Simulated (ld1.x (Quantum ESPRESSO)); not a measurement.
Building the TM potential for dysprosium (LDA (PZ), fully relativistic).

ld1.x (Quantum ESPRESSO) 7.5 input, shortened:

```
&input
   title='Dy', zed=66., rel=2, dft='PZ', iswitch=3,
   config='[Xe] 4f10 5d0 6s1 6p1', rel_dist='average'
 /
 &inputp
   pseudotype=2, tm=.true., lloc=0,
   nlcc=.false.
 /
4
5P  2  1   6.00   0.00  1.40  1.40  0.0
5D  3  2   0.00   0.00  2.10  2.10  0.0
4F  4  3  10.00   0.00  1.15  1.15  0.0
5S  1  0   2.00   0.00  1.55  1.55  0.0
 &test
   configts(1)='4f10 5s2 5p6 5d0 6s1 6p1'
 /
```

Open shells are filled in proportion to 2j + 1 (rel_dist='average').

Occupied shells without a wave of their own: 6p, 6s. They enter only through the test configuration that unscreens the potential.

All-electron outer shells of the reference configuration (LDA (PZ), scalar-relativistic, ld1.x):

| shell | level (eV) | outermost node (bohr) | outermost maximum (bohr) |
| --- | --- | --- | --- |
| 4p | -292.43 | 0.28 | 0.51 |
| 4d | -154.31 | 0.26 | 0.53 |
| 5s | -50.55 | 0.63 | 1.16 |
| 5p | -26.95 | 0.67 | 1.33 |
| 4f | -4.77 | – | 0.54 |
| 6s | -4.74 | 1.57 | 3.31 |
| 5d | -2.41 | 0.76 | 2.06 |
| 6p | -1.85 | 1.91 | 4.64 |

Task: Does the generator finish with these settings?

Result: No. ld1.x (Quantum ESPRESSO) 7.5 stopped with "run_pseudo: Errors in PS-KS equation": the pseudo-atom solver did not find the valence states with the expected number of nodes, which is the usual sign of a ghost state. Before that it printed "Warning: n=3, l=1 expected 1 nodes, found 0".

The run behind this lasted 2.8 s of wall time on one thread (processor not recorded).
